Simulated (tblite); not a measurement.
Species: C6H10FO (doublet state).
Cartesian coordinates in Å at the GFN2-xTB level; atoms count from 1:
```
atom  x, y, z in Å
C1    -1.4109   -1.5462    0.9412
C2    -1.0546   -0.1933    0.7743
O3    -1.2652    0.6796    1.6179
C4    -0.3003    0.1977   -0.5114
C5    -1.0494    1.3360   -1.1989
F6    -0.2760   -0.8850   -1.3855
C7     1.1433    0.5751   -0.1659
C8     1.8935   -0.5702    0.5052
H9    -1.1948   -2.2805    0.1878
H10   -1.8030   -1.8684    1.8900
H11   -0.4964    1.6729   -2.0723
H12   -2.0314    0.9916   -1.5167
H13   -1.1702    2.1581   -0.4996
H14    1.1085    1.4416    0.4952
H15    1.6544    0.8591   -1.0883
H16    1.9090   -1.4438   -0.1424
H17    2.9184   -0.2740    0.7127
H18    1.4162   -0.8441    1.4449
```

Method: GFN2-xTB as coded in tblite; computed harmonic values from a numerical Hessian at the method's own geometry, unscaled. Errors from tens to a few hundred cm⁻¹ against measured bands are possible. One conformer, not necessarily the lowest. Open shells enter through the occupations alone, without spin polarisation, and single modes of such species can be off by tens of per cent.

Harmonic wavenumbers (cm⁻¹): 28.3, 86.9, 157.1, 184.4, 211.7, 233.1, 264.0, 287.7, 345.0, 358.6, 450.3, 488.8, 522.5, 539.9, 698.9, 738.9, 806.2, 896.1, 929.2, 990.9, 1023.4, 1039.5, 1080.4, 1131.8, 1174.4, 1179.4, 1188.2, 1256.4, 1325.4, 1377.1, 1388.2, 1414.0, 1457.3, 1465.4, 1481.3, 1494.2, 1499.0, 1555.7, 2979.9, 3004.5, 3023.3, 3037.6, 3041.9, 3043.3, 3047.1, 3059.6, 3112.5, 3170.0.

A = 2237, B = 1916, C = 1681 MHz; mass 117.072 u (most abundant isotopes); point group C1, symmetry number 1; spin multiplicity 2.

Q: Zero-point energy?

A: Half the sum of the wavenumbers: 31635 cm⁻¹ = 378.43 kJ/mol.

Q: What is S at 273.15 K and 1 bar for an ideal gas of classical rigid rotors and harmonic oscillators?

A: Translation 166.43, rotation 116.86, vibration 107.87, spin (R ln 2) 5.76: S = 396.9 J/(mol K).

Q: And Cp and H(273.15 K) − H(0)?

A: Cp = 146.94 J/(mol K), of which vibrations give 113.69 (their classical limit is 48 R = 399.1); H(273.15 K) − H(0) = 24.78 kJ/mol without the zero-point energy, 15.70 from vibrations.

Q: How do the functions run with temperature in this model?

A: 
```json
{"T (K)": "100", "S (J/(mol K))": "289.3", "Cp (J/(mol K))": "76.0", "H − H(0) (kJ/mol)": "5.23", "G − H(0) (kJ/mol)": "-23.70", "ln q(vib)": "1.76"}
{"T (K)": "200", "S (J/(mol K))": "355.7", "Cp (J/(mol K))": "118.8", "H − H(0) (kJ/mol)": "15.06", "G − H(0) (kJ/mol)": "-56.08", "ln q(vib)": "4.21"}
{"T (K)": "300", "S (J/(mol K))": "411.2", "Cp (J/(mol K))": "157.2", "H − H(0) (kJ/mol)": "28.87", "G − H(0) (kJ/mol)": "-94.49", "ln q(vib)": "6.74"}
{"T (K)": "500", "S (J/(mol K))": "508.4", "Cp (J/(mol K))": "226.2", "H − H(0) (kJ/mol)": "67.52", "G − H(0) (kJ/mol)": "-186.68", "ln q(vib)": "11.72"}
{"T (K)": "800", "S (J/(mol K))": "630.8", "Cp (J/(mol K))": "294.2", "H − H(0) (kJ/mol)": "146.47", "G − H(0) (kJ/mol)": "-358.20", "ln q(vib)": "18.79"}
{"T (K)": "1000", "S (J/(mol K))": "699.9", "Cp (J/(mol K))": "324.1", "H − H(0) (kJ/mol)": "208.46", "G − H(0) (kJ/mol)": "-491.42", "ln q(vib)": "23.15"}
```

q(vib) and H(0) count from the zero-point level.

Q: Which modes carry the vibrational entropy at 273.15 K?

A: 28.3 cm⁻¹: 24.15; 86.9 cm⁻¹: 14.88; 157.1 cm⁻¹: 10.12; 184.4 cm⁻¹: 8.88; 211.7 cm⁻¹: 7.83; 233.1 cm⁻¹: 7.11 J/(mol K); the other 42 give 34.91 together.

Hindered rotation and anharmonicity are outside this model. Other conformers, if any are populated, would add a mixing term that is left out. The structure is chiral; the term R ln 2 for an equal mix with its mirror image is left out.

The GFN2-xTB harmonic vibrations run behind this (18 atoms in its input) took 0.57 s on one thread of Arm Neoverse V1, with a peak memory of 0.18 GiB. The host was shared with other jobs.
